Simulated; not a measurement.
## Match the barriers

Saddle point of C$_{3}$H$_{9}$Al, closed shell (C₃H₉Al ([CH3][CH2][CH2][AlH2]) → C₃H₆ (C=CC) + AlH₃; bonds formed: Al1–H5; bonds broken: Al1–C2, C3–H5), PBE0-D4/def2-TZVP structure:

| atom | x (Å) | y (Å) | z (Å) |
| --- | --- | --- | --- |
| Al1 | -0.6817 | 0.7486 | 1.4050 |
| C2 | 0.8985 | 0.8863 | -0.0072 |
| C3 | -0.0424 | 0.1183 | -0.7010 |
| C4 | 0.1474 | -1.3514 | -0.9023 |
| H5 | -1.5111 | -0.0843 | 0.2319 |
| H6 | -0.2257 | -0.2857 | 2.5181 |
| H7 | -1.3228 | 2.1871 | 1.5834 |
| H8 | 1.0063 | 1.9380 | -0.2432 |
| H9 | 1.7527 | 0.3862 | 0.4362 |
| H10 | -0.6680 | 0.6232 | -1.4308 |
| H11 | 0.5669 | -1.8189 | -0.0097 |
| H12 | -0.7828 | -1.8559 | -1.1609 |
| H13 | 0.8629 | -1.4916 | -1.7195 |

Computed with an electronic-structure code (basis: def2-TZVPP, with def2-QZVPP for the basis limit); correlated methods freeze the cores. B3LYP uses VWN-RPA correlation. Extrapolation: Hartree–Fock as exp(−7.88 √X), correlation as X^−2.97. Four methods, as single points on the PBE0-D4 structures, gave these electronic barriers from the start structure: 100.0, 111.5, 121.6, 147.2 kJ/mol.

Question: The methods were, in alphabetical order, B3LYP-D4, BLYP-D4, CCSD(T), HF. Which gave which? (A judgement: the text doesn't fix the answer.)

Answer: Computed: BLYP-D4 100.0; B3LYP-D4 111.5; CCSD(T) 121.6; HF 147.2 kJ/mol. For comparison, CCSD(T) at an estimated basis limit (MP2 extrapolated from triple and quadruple zeta, plus CCSD(T) − MP2 in triple zeta) gives 121.7 kJ/mol.

T1 diagnostic: at most 0.015.

Such eliminations are a main way in which metal alkyl precursors decompose in metal-organic vapour deposition.

Labels in which every atom is bracketed show which atoms are joined, not bond orders.

For scale, one of the runs: CCSD(T)/def2-TZVPP, 261 basis functions (an equivalent command: `dft run in.yaml --threads 4`). Hardware: 4 CPU threads, shared host. Wall time 100 s; peak host memory 6.1 GiB.
